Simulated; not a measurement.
Results at the PBE0-D4/def2-TZVP geometry: LUMO energy (ωB97M-V/def2-TZVPP) 0.79 eV; LUMO energy (B3LYP/def2-TZVPP) -1.34 eV; LUMO energy (PBE0/def2-TZVPP) -1.13 eV.

Each molecule was computed in one conformer, which needn't be the lowest.

(1) Which molecule gave them?
A. `C=C[CH2][Al]([F])[Cl]`
B. `C[S][Al]([S]C)[S]C`
C. `[CH3][AlH][S]C`
D. `C[NH][Al]([CH3])[F]`

## Answers

(1) A. The others give `[CH3][AlH][S]C`: 0.77, -1.02, -0.83; `C[S][Al]([S]C)[S]C`: 1.23, -0.57, -0.43; `C[NH][Al]([CH3])[F]`: 1.49, -0.25, 0.06.

B3LYP here is the variant with VWN-RPA as its local correlation; programs differ in this.

Wall times of runs on species here: PBE0-D4/def2-TZVP vibrational analysis (4 runs), 57 s to 4.1 min each. They ran on 2 to 4 threads of AMD EPYC 7R13 or AMD EPYC 9R45 (where recorded), plus one NVIDIA H100 GPU for one of the runs. Some shared hosts and GPUs; development build.
